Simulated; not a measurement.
Reactions of C$_{2}$H$_{8}$GaNSi, SMILES `C[SiH]1N[CH]1[GaH2]`.

Computed with an electronic-structure code on PBE0-D4/def2-TZVP structures; ΔE is electronic, products minus reactants. CCSD(T)/CBS adds triple-zeta CCSD(T) − MP2 to the extrapolated MP2 energy (def2 sets, frozen cores). This one scheme is used for every species, atoms too. Functionals use def2-TZVPP. B3LYP here is the variant with VWN-RPA as its local correlation; programs differ in this. No spin–orbit coupling; open shells (•) take unrestricted orbitals. Spin–orbit coupling would lower the free atoms: a little for C, Si; clearly for Ga. Elements past krypton have def2 core potentials. Bonds to Ga, I are less sure, by a few kJ/mol each and by 10 to 20 or more in all where they break to atoms, as the def2 sets lack core-valence functions. Scalar relativity is left out up to krypton. One conformer a species, not always the lowest. Close contacts that the SMILES don't draw, and that count in the energies: Ga···O 2.22 Å in `CO[CH2][AlH][GaH2]`.

```tsv
reaction	CCSD(T)/CBS(def2) (kcal/mol)
`C[Si@H]1N[C@@H]1[GaH2]` + CH₄ → `C[C@H]1N[Si@H]1C` + `[GaH3]`	11.6
`C[Si@H]1N[C@@H]1[GaH2]` + HI → `[GaH2][I]` + `C[SiH]1CN1`	-32.6
`C[Si@H]1N[C@@H]1[GaH2]` → `C[N]1C[SiH2][GaH]1`	-11.7
`C[Si@H]1N[C@@H]1[GaH2]` → `C=[CH][Ga]([NH2])[SiH3]`	?
`C[Si@H]1N[C@@H]1[GaH2]` + `CO[CH2][AlH2]` → `CO[CH2][AlH][GaH2]` + `C[SiH]1CN1`	?
`C[Si@H]1N[C@@H]1[GaH2]` → `[SiH3][CH2][Ga]1[CH2][NH]1`	10.0
`C[Si@H]1N[C@@H]1[GaH2]` + `NB1CS1` → `[GaH2][NH]B1CS1` + `C[SiH]1CN1`	-12.4
`C[Si@H]1N[C@@H]1[GaH2]` + `N=CO` → `O/C=[N]/[GaH2]` + `C[SiH]1CN1`	-7.5
`C[Si@H]1N[C@@H]1[GaH2]` → 2 C• + Ga• + 8 H• + N• + Si•	?
`C[Si@H]1N[C@@H]1[GaH2]` + H₂ → `C[SiH]1CN1` + `[GaH3]`	-1.7
```

Fill in the missing values. (Estimate.)

The program gave: `C[Si@H]1N[C@@H]1[GaH2]` → `C=[CH][Ga]([NH2])[SiH3]`: -25.0 kcal/mol; `C[Si@H]1N[C@@H]1[GaH2]` + `CO[CH2][AlH2]` → `CO[CH2][AlH][GaH2]` + `C[SiH]1CN1`: -10.0 kcal/mol; `C[Si@H]1N[C@@H]1[GaH2]` → 2 C• + Ga• + 8 H• + N• + Si•: +1038.1 kcal/mol.

Largest T1 diagnostic: 0.017, for `C[N]1C[SiH2][GaH]1`.

Wall-clock times of runs on species here (2 to 14 atoms): PBE0-D4/def2-TZVPP single point (17 runs), 0.05 to 5.5 s each on 2 to 4 threads, plus one NVIDIA H100 GPU for 5 of the runs; PBE0-D4/def2-TZVP vibrational analysis (12 runs), 0.15 s to 3.2 min each on 2 threads, plus one NVIDIA H100 GPU for 2 of the runs. They ran on various AMD EPYC and Arm Neoverse processors (where recorded). Some hosts and some GPUs were shared, so the times are rough. The program was a development build.
